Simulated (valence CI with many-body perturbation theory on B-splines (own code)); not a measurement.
**E1 transitions of Ac LXXXV**

Computed by relativistic CI+MBPT: three valence electrons over a frozen Dirac-Fock core [He], radial functions for each j: 11 s, 11 p, 9 d, 7 f, 5 g, 2 h, 1 i, with the one-electron correlation potential Σ1, the two-electron term Σ2, the three-electron term Σ3, Breit, model QED; selected CI, second order for the rest (own B-spline code, finite nucleus).

The last digits are not significant, and no measured levels were compared; by estimate large intervals hold to a few tenths of a per cent, small ones and those within an open d or f shell to about a per cent.

Lines 101 to 150 of 285 in falling wavelength, among levels below 180250 × 10³ cm⁻¹, chosen from the strongest by gf and those to the six lowest levels. Wavelengths and rates use the calculated energies. Electric multipoles are in the length gauge, E1 and E2 with the static RPA response of the core. Weak lines are less certain than strong ones. Lines between different terms over intervals too small for the method are left out, as are lines whose strength nearly cancels. The highest levels of a list are the least certain.

Levels are named by their leading jj configuration (3d3/2^4 stands for four electrons in 3d with j = 3/2), which in mixed levels can hold well under half, so a name can repeat and another be missing. Letters in brackets count levels of one name in rising energy.

```tsv
λ vac (Å)	Upper	Lower	A (s⁻¹)	S (a.u.)
3.202	(2s 2p3/2 3p1/2) J=3/2 [b]	(2s^2 3p1/2) J=1/2	8.01e+13	5.19e-03
3.202	(2s 2p3/2 3s) J=1/2	(2s^2 3s) J=1/2	8.22e+13	2.66e-03
3.201	(2p1/2 2p3/2 3d5/2) J=3/2 [b]	(2s 2p1/2 3d5/2) J=5/2 [b]	4.30e+13	2.78e-03
3.200	(2p1/2 2p3/2 3d5/2) J=7/2 [b]	(2s 2p1/2 3d5/2) J=7/2	3.03e+13	3.92e-03
3.199	(2s 2p3/2 3d5/2) J=5/2 [b]	(2s^2 3d5/2) J=5/2	7.38e+13	7.16e-03
3.199	(2p1/2 2p3/2 3d3/2) J=5/2 [a]	(2s 2p1/2 3d3/2) J=3/2 [a]	2.58e+13	2.50e-03
3.198	(2s 2p3/2 3d5/2) J=3/2 [b]	(2s^2 3d5/2) J=5/2	7.72e+13	4.99e-03
3.198	(2p1/2 2p3/2 3d3/2) J=3/2 [a]	(2s 2p1/2 3d3/2) J=3/2 [a]	4.66e+13	3.01e-03
3.197	(2p1/2 2p3/2 3p1/2) J=3/2 [a]	(2s 2p1/2 3p1/2) J=1/2 [a]	3.43e+13	2.21e-03
3.196	(2p1/2 2p3/2 3p3/2) J=5/2 [b]	(2s 2p1/2 3p3/2) J=5/2	2.77e+13	2.68e-03
3.195	(2s 2p3/2 3p3/2) J=3/2 [b]	(2s^2 3p3/2) J=3/2	7.87e+13	5.07e-03
3.194	(2p1/2 2p3/2 3d5/2) J=5/2 [a]	(2s 2p1/2 3d5/2) J=5/2 [a]	1.97e+13	1.90e-03
3.193	(2s 2p3/2 3d3/2) J=1/2 [b]	(2s^2 3d3/2) J=3/2	8.46e+13	2.72e-03
3.193	(2s 2p3/2 3s) J=3/2 [b]	(2s^2 3s) J=1/2	7.75e+13	4.98e-03
3.190	(2s 2p3/2 3p3/2) J=1/2 [b]	(2s^2 3p3/2) J=3/2	7.91e+13	2.54e-03
3.190	(2p1/2 2p3/2 3d3/2) J=1/2 [a]	(2s 2p1/2 3d3/2) J=3/2 [a]	5.82e+13	1.86e-03
3.190	(2p1/2 2p3/2 3s) J=3/2 [a]	(2s 2p1/2 3s) J=1/2 [a]	4.83e+13	3.09e-03
3.187	(2s 2p1/2 2p3/2) J=1/2	(2s^2 2p1/2) J=1/2	8.52e+13	2.72e-03
3.187	(2s 2p1/2 2p3/2) J=3/2 [b]	(2s^2 2p1/2) J=1/2	8.05e+13	5.14e-03
3.180	(2p1/2^2 2p3/2) J=3/2	(2s 2p1/2^2) J=1/2	6.04e+13	3.83e-03
3.180	(2p1/2 2p3/2^2) J=1/2	(2s 2p1/2 2p3/2) J=3/2 [b]	8.60e+13	2.73e-03
3.180	(2p1/2 2p3/2^2) J=1/2	(2s 2p1/2 2p3/2) J=1/2	4.16e+13	1.32e-03
3.179	(2p1/2 2p3/2^2) J=3/2	(2s 2p1/2 2p3/2) J=5/2	6.60e+12	4.19e-04
3.173	(2s 2p3/2^2) J=1/2	(2s^2 2p3/2) J=3/2	6.54e+13	2.06e-03
3.172	(2s 2p3/2^2) J=3/2	(2s^2 2p3/2) J=3/2	1.25e+14	7.88e-03
3.162	(2p1/2 2p3/2^2) J=5/2	(2s 2p1/2 2p3/2) J=5/2	5.81e+13	5.44e-03
3.145	(2p1/2 2p3/2^2) J=3/2	(2s 2p1/2 2p3/2) J=3/2 [a]	6.19e+13	3.80e-03
3.128	(2p1/2 2p3/2^2) J=5/2	(2s 2p1/2 2p3/2) J=3/2 [a]	1.31e+12	1.18e-04
3.114	(2p3/2^3) J=3/2	(2s 2p3/2^2) J=5/2	3.35e+13	2.00e-03
3.068	(2p1/2 2p3/2^2) J=1/2	(2s 2p1/2 2p3/2) J=3/2 [a]	1.07e+12	3.06e-05
2.727	(2s^2 4s) J=1/2	(2s^2 3p3/2) J=3/2	1.55e+14	3.10e-03
2.159	(2s^2 4p1/2) J=1/2	(2s^2 3s) J=1/2	2.08e+14	2.07e-03
0.9565	(2s 2p1/2 3s) J=1/2 [a]	(2s 2p1/2 2p3/2) J=1/2	2.96e+13	2.56e-05
0.9541	(2s 2p1/2 3s) J=3/2	(2s 2p1/2 2p3/2) J=1/2	1.64e+13	2.81e-05
0.9509	(2s 2p1/2 3s) J=1/2 [b]	(2s 2p1/2 2p3/2) J=1/2	2.35e+14	2.00e-04
0.9504	(2p1/2 2p3/2 3s) J=5/2	(2p1/2 2p3/2^2) J=5/2	2.92e+14	7.43e-04
0.9497	(2p1/2 2p3/2 3s) J=3/2 [b]	(2p1/2 2p3/2^2) J=5/2	4.41e+14	7.45e-04
0.9469	(2s 2p1/2 3s) J=3/2	(2s 2p1/2 2p3/2) J=5/2	4.74e+14	7.94e-04
0.9465	(2s 2p3/2 3s) J=5/2	(2s 2p3/2^2) J=5/2	2.98e+14	7.49e-04
0.9461	(2s 2p1/2 3s) J=1/2 [a]	(2s 2p1/2 2p3/2) J=3/2 [a]	5.47e+14	4.57e-04
0.9450	(2s^2 3s) J=1/2	(2s^2 2p3/2) J=3/2	6.20e+14	5.17e-04
0.9439	(2s 2p3/2 3s) J=3/2 [a]	(2s 2p3/2^2) J=5/2	4.65e+14	7.71e-04
0.9437	(2s 2p1/2 3s) J=3/2	(2s 2p1/2 2p3/2) J=3/2 [a]	3.86e+13	6.40e-05
0.8752	(2s 2p1/2 3d3/2) J=3/2 [a]	(2s 2p1/2 2p3/2) J=1/2	1.73e+13	2.29e-05
0.8724	(2p1/2^2 3d3/2) J=3/2	(2p1/2^2 2p3/2) J=3/2	5.69e+14	7.46e-04
0.8718	(2p1/2 2p3/2 3d3/2) J=5/2 [a]	(2p1/2 2p3/2^2) J=5/2	3.11e+14	6.11e-04
0.8717	(2s 2p1/2 3d3/2) J=3/2 [b]	(2s 2p1/2 2p3/2) J=1/2	8.01e+13	1.05e-04
0.8714	(2s 2p1/2 3d3/2) J=1/2	(2s 2p1/2 2p3/2) J=1/2	3.03e+14	1.98e-04
0.8693	(2p1/2 2p3/2 3d3/2) J=3/2 [b]	(2p1/2 2p3/2^2) J=5/2	4.83e+14	6.26e-04
0.8691	(2s 2p1/2 3d3/2) J=3/2 [a]	(2s 2p1/2 2p3/2) J=5/2	1.33e+13	1.73e-05
```

The run behind this took 1.9 min of wall time on one thread of Intel Xeon Platinum 8581C (Emerald Rapids). The host was shared, so the time is rough.
